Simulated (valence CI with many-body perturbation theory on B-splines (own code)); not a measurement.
**Bh⁹³⁺: electric-dipole lines**

Computed by configuration interaction combined with many-body perturbation theory (CI+MBPT): four valence electrons over a frozen Dirac-Fock core [Ne], radial functions for each j: 11 s, 11 p, 9 d, 7 f, 5 g, 2 h, 1 i, with the one-electron correlation potential Σ1, the two-electron term Σ2, the three-electron term Σ3, Breit, model QED; selected CI, second order for the rest (own B-spline code, finite nucleus).

The last digits are not significant, and no measured levels were compared; by estimate large intervals hold to a few tenths of a per cent, small ones and those within an open d or f shell to about a per cent.

Lines 101 to 150 of 274 in falling wavelength, among levels below 48058 × 10³ cm⁻¹, chosen from the strongest by gf and those to the six lowest levels. Wavelengths and rates use the calculated energies. Electric multipoles are in the length gauge, E1 and E2 with the static RPA response of the core. Weak lines are less certain than strong ones. Lines between different terms over intervals too small for the method are left out, as are lines whose strength nearly cancels. The highest levels of a list are the least certain.

Levels are named by their leading jj configuration (3d3/2^4 stands for four electrons in 3d with j = 3/2), which in mixed levels can hold well under half, so a name can repeat and another be missing. Letters in brackets count levels of one name in rising energy.

```csv
λ vac (Å),Upper,Lower,A (s⁻¹),S (a.u.)
14.80,(3s^2 3p3/2 3d5/2) J=3,(3s^2 3p3/2^2) J=2,4.23e+12,4.74e-02
14.80,(3s 3p1/2 3p3/2 3d5/2) J=3 [d],(3s 3p1/2 3p3/2^2) J=2 [b],2.46e+12,2.76e-02
14.73,(3s 3p1/2 3p3/2 3d5/2) J=4 [c],(3s 3p1/2 3p3/2^2) J=3,2.17e+12,3.08e-02
14.70,(3s^2 3d3/2 3d5/2) J=4,(3s^2 3p3/2 3d3/2) J=3,2.31e+12,3.27e-02
14.60,(3s 3p1/2 3p3/2 3d5/2) J=3 [b],(3s 3p1/2 3p3/2^2) J=2 [a],2.89e+11,3.11e-03
14.53,(3s 3p1/2^2 3d5/2) J=2,(3s 3p1/2^2 3p3/2) J=2,3.10e+11,2.35e-03
14.50,(3s 3p1/2 3p3/2 3d5/2) J=1 [a],(3s 3p1/2 3p3/2^2) J=2 [a],3.01e+11,1.36e-03
14.47,(3s^2 3p3/2 3d5/2) J=1,(3s^2 3p3/2^2) J=2,3.00e+11,1.35e-03
14.29,(3s 3p1/2 3p3/2 3d5/2) J=3 [d],(3s 3p1/2 3p3/2^2) J=3,1.76e+11,1.77e-03
14.24,(3s 3p1/2 3p3/2 3d5/2) J=3 [c],(3s 3p1/2 3p3/2^2) J=2 [a],3.53e+11,3.52e-03
6.271,(3s^2 3p3/2^2) J=2,(3s^2 3p1/2 3d3/2) J=2,1.18e+10,7.15e-06
6.258,(3s^2 3p3/2^2) J=2,(3s 3p1/2^2 3p3/2) J=1,9.83e+10,5.95e-05
6.157,(3s^2 3p3/2^2) J=0,(3s 3p1/2^2 3p3/2) J=1,8.99e+10,1.04e-05
6.157,(3s^2 3p3/2^2) J=2,(3s 3p1/2^2 3p3/2) J=2,3.26e+10,1.88e-05
4.807,(3s 3p1/2 3p3/2 3d3/2) J=2 [a],(3s^2 3p1/2 3d3/2) J=2,1.68e+12,4.62e-04
4.800,(3s 3p1/2 3p3/2 3d3/2) J=2 [a],(3s 3p1/2^2 3p3/2) J=1,1.16e+12,3.16e-04
4.800,(3s 3p1/2 3p3/2^2) J=2 [a],(3s^2 3p1/2 3p3/2) J=2,2.39e+11,6.52e-05
4.793,(3s 3p1/2 3p3/2 3d5/2) J=2 [a],(3s^2 3p1/2 3d5/2) J=2,9.35e+12,2.54e-03
4.788,(3s 3p1/2 3p3/2 3d3/2) J=1 [a],(3s^2 3p1/2 3d3/2) J=2,9.30e+11,1.51e-04
4.786,(3s 3p1/2 3p3/2 3d3/2) J=0,(3s 3p1/2^2 3p3/2) J=1,5.31e+11,2.88e-05
4.780,(3s 3p1/2 3p3/2 3d3/2) J=1 [a],(3s 3p1/2^2 3p3/2) J=1,1.92e+09,3.10e-07
4.776,(3s 3p1/2 3p3/2^2) J=2 [a],(3s^2 3p1/2 3p3/2) J=1,1.69e+13,4.55e-03
4.772,(3s 3p1/2 3p3/2 3d3/2) J=2 [d],(3s^2 3p1/2 3d3/2) J=1,1.04e+13,2.78e-03
4.770,(3s 3p1/2 3p3/2 3d3/2) J=3 [a],(3s^2 3p1/2 3d3/2) J=2,1.11e+12,4.18e-04
4.757,(3s 3p1/2 3d3/2^2) J=2 [a],(3s 3p1/2^2 3d3/2) J=2,2.68e+12,7.13e-04
4.745,(3s 3p1/2 3p3/2 3d5/2) J=3 [b],(3s^2 3p1/2 3d5/2) J=3,8.66e+12,3.20e-03
4.741,(3s 3p1/2 3p3/2^2) J=3,(3s^2 3p1/2 3p3/2) J=2,1.17e+13,4.29e-03
4.740,(3s 3p1/2 3p3/2 3d3/2) J=2 [a],(3s 3p1/2^2 3p3/2) J=2,6.99e+10,1.84e-05
4.731,(3s 3p1/2 3p3/2 3d5/2) J=4 [b],(3s^2 3p1/2 3d5/2) J=3,5.95e+12,2.80e-03
4.721,(3s 3p1/2 3p3/2 3d3/2) J=1 [a],(3s 3p1/2^2 3p3/2) J=2,1.44e+12,2.25e-04
4.719,(3s 3p1/2 3p3/2 3d5/2) J=2 [b],(3s^2 3p1/2 3d5/2) J=3,1.14e+13,2.97e-03
4.715,(3s 3p1/2 3p3/2 3d3/2) J=2 [e],(3s^2 3p1/2 3d3/2) J=1,3.30e+13,8.52e-03
4.712,(3s 3p1/2 3p3/2 3d3/2) J=2 [b],(3s^2 3p1/2 3d3/2) J=2,1.31e+12,3.38e-04
4.706,(3s 3p1/2 3p3/2 3d5/2) J=3 [c],(3s^2 3p1/2 3d5/2) J=3,3.88e+12,1.40e-03
4.705,(3s 3p1/2 3p3/2 3d3/2) J=2 [b],(3s 3p1/2^2 3p3/2) J=1,1.98e+13,5.08e-03
4.704,(3s 3p1/2 3p3/2 3d3/2) J=3 [a],(3s 3p1/2^2 3p3/2) J=2,1.64e+12,5.92e-04
4.701,(3s 3p1/2 3p3/2 3d5/2) J=4 [c],(3s^2 3p1/2 3d5/2) J=3,2.51e+13,1.16e-02
4.700,(3s 3p1/2 3p3/2 3d3/2) J=1 [d],(3s^2 3p1/2 3d3/2) J=1,1.20e+13,1.84e-03
4.699,(3s 3p1/2 3p3/2^2) J=0,(3s^2 3p1/2 3p3/2) J=1,1.59e+13,8.16e-04
4.698,(3s 3p1/2 3p3/2 3d5/2) J=3 [c],(3s^2 3p1/2 3d5/2) J=2,4.16e+13,1.49e-02
4.689,(3s^2 3d3/2^2) J=0 [a],(3s^2 3p1/2 3d3/2) J=1,2.70e+13,1.37e-03
4.688,(3s 3p1/2 3p3/2^2) J=2 [b],(3s^2 3p1/2 3p3/2) J=2,2.87e+13,7.31e-03
4.686,(3s 3p1/2 3p3/2 3d3/2) J=2 [c],(3s^2 3p1/2 3d3/2) J=2,2.29e+13,5.82e-03
4.685,(3s 3p1/2 3p3/2 3d5/2) J=1 [b],(3s^2 3p1/2 3d5/2) J=2,1.96e+13,2.99e-03
4.681,(3s 3p1/2^2 3p3/2) J=1,(3s^2 3p1/2^2) J=0,1.22e+13,1.85e-03
4.679,(3s 3p1/2 3p3/2 3d3/2) J=2 [c],(3s 3p1/2^2 3p3/2) J=1,6.09e+12,1.54e-03
4.677,(3s 3p1/2 3p3/2^2) J=1 [a],(3s^2 3p1/2 3p3/2) J=2,1.36e+11,2.06e-05
4.669,(3p1/2^2 3p3/2 3d3/2) J=1,(3s 3p1/2^2 3d3/2) J=2,1.02e+13,1.54e-03
4.666,(3s 3p1/2 3p3/2^2) J=2 [b],(3s^2 3p1/2 3p3/2) J=1,6.25e+12,1.57e-03
4.661,(3p1/2^2 3p3/2 3d3/2) J=2,(3s 3p1/2^2 3d3/2) J=1,3.56e+13,8.88e-03
```

The run behind this needed 3.2 min of wall time on one thread of Arm Neoverse V2. The host was shared with other jobs.
